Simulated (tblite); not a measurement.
CH₉NSSi₂.
SMILES with atom numbers: `[CH3:1][S:2][SiH2:3][SiH2:4][NH2:5]` (hydrogens: H6, H7, H8 on C1; H9, H10 on Si3; H11, H12 on Si4; H13, H14 on N5)

Computed with GFN2-xTB (tblite), gas phase: nudged elastic band of 9 images (0 to 8), spring 0.2 eV/Å², climbing image at the end, force threshold 0.05 eV/Å. The top image wasn't refined or checked by frequencies; at this threshold it can lie a kcal/mol or more above the true saddle point of the method.

Path: rotation about Si3–S2 (SiH2 silicon, sulfur bonded to C and Si), followed by the dihedral Si4–Si3–S2–C1, from -177° to -58°. Start geometry (image 0):
```
atom  x, y, z in Å
C1     -3.138   -0.110   -0.070
S2     -1.693   -0.896    0.699
Si3    -0.122    0.247   -0.229
Si4     1.884   -0.612    0.482
N5      3.025    0.448   -0.258
H6     -3.167    0.941    0.200
H7     -3.083   -0.223   -1.148
H8     -4.017   -0.618    0.313
H9     -0.427    1.643    0.126
H10    -0.428    0.176   -1.663
H11     2.001   -0.715    1.949
H12     2.229   -1.927   -0.064
H13     2.933    1.444   -0.134
H14     4.001    0.201   -0.225
```

The first guess turns that dihedral rigidly in even steps and adds one set of random displacements (0.04 Å standard deviation a coordinate) to every inner image. Energies of the images above image 0 (eV) in the early part of the optimisation:

| iteration | 1 | 2 | 3 | 4 | 5 | 6 | 7 | 8 |
| --- | --- | --- | --- | --- | --- | --- | --- | --- |
| 0 | 0.700 | 0.688 | 0.654 | 0.599 | 0.538 | 0.494 | 0.490 | 0.017 |
| 10 | 0.035 | 0.061 | 0.086 | 0.096 | 0.086 | 0.067 | 0.052 | 0.017 |

Question: Where does the band end, and how far was the first guess from it?

Answer: Final energies, images 1 to 8: 0.011, 0.034, 0.056, 0.066, 0.058, 0.039, 0.023, 0.017 eV. The highest point drops from 0.70 eV (image 1) to 0.066 eV (image 4), by 0.63 eV. Image 4 moved by 0.06 Å rms, its dihedral from -112° to -115°. The end images are fixed. The true force on the top image ends at 0.045 eV/Å, and the largest on any image at 0.05 eV/Å; away from the top, the method drives only the force across the path to zero. The last saved iteration is 40.

The cost below is that of the whole band run. The run took 5.2 s wall on Intel Xeon Platinum 8259CL at 2.50 GHz, one thread, no GPU, shared host with 96 logical CPUs at a one-minute load of 64, and the process peaked at 0.19 GiB of memory.
